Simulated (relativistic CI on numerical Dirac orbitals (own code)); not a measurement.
## Rg XC: sensitivity of the levels to the model

Base calculation: Dirac-Coulomb-Breit CI, orbitals from a KLI potential per configuration, model QED (radiative potential, 1s self-energy scaled to tabulated hydrogen-like ionisation energies up to Z = 110 and extrapolated), unscaled Slater integrals.

Configurations in the expansion (outside the closed core [Ne]): 3s2 3p6 3d4, 3s2 3p5 3d5, 3s2 3p4 3d6, 3s 3p6 3d5, 3p6 3d6, 3s 3p5 3d6, 3s2 3p6 3d3 4s, 3s2 3p6 3d3 4p, 3s2 3p6 3d3 4d, 3s2 3p5 3d4 4s, 3s2 3p6 3d3 4f, 3s2 3p6 3d2 4s2, 3s2 3p6 3d2 4s 4p, 3s2 3p6 3d2 4s 4d, 3s2 3p6 3d3 5s, 3s2 3p6 3d2 4p2. Levels of other configurations are missing.

Variants: (1) only the first configuration. Shifts of the energy above 3s2 3p6 3d4 3P_0, in eV, for the lowest level and the first level of each name with at least 55 % of one term (blank where a level changes its place among those of its configuration and J or its character, or is not in the variant):

| Level | Base | Δ(1) |
| --- | --- | --- |
| 3s2 3p6 3d4 3P_0 | 0.00 | 0.00 |
| 3s2 3p6 3d4 5D_2 | 949.78 | -2.06 |
| 3s2 3p6 3d4 5D_0 | 952.37 | -1.49 |
| 3s2 3p6 3d4 3H_5 | 960.03 | -2.64 |
| 3s2 3p6 3d4 1I_6 | 962.14 | -2.95 |
| 3s2 3p6 3d4 3F_4 | 1012.99 | -1.17 |
| 3s2 3p6 3d4 1S_0 | 1072.82 | +1.07 |
| 3s2 3p6 3d4 3H_6 | 1446.15 | -3.21 |
| 3s2 3p6 3d4 3G_5 | 1447.91 | -2.73 |
| 3s2 3p6 3d4 3P_1 | 1497.11 | -0.87 |
| 3s2 3p5 3d5 3P°_0 | 1545.28 |  |

At this charge energies of transitions that change n are usually good to better than 1 %, and those within a shell (Δn = 0) to a few per cent.

Ionisation energy from the two ground configurations alone: base 13806 eV.

LS names give the leading component of a level, which can be under half, so a name can repeat, a term be missing and a line seem to break the LS rules.

Timing: of two timed runs behind this, the shorter needed 0.08 s of wall time and the longer 2.1 s, on one thread (processor not recorded).
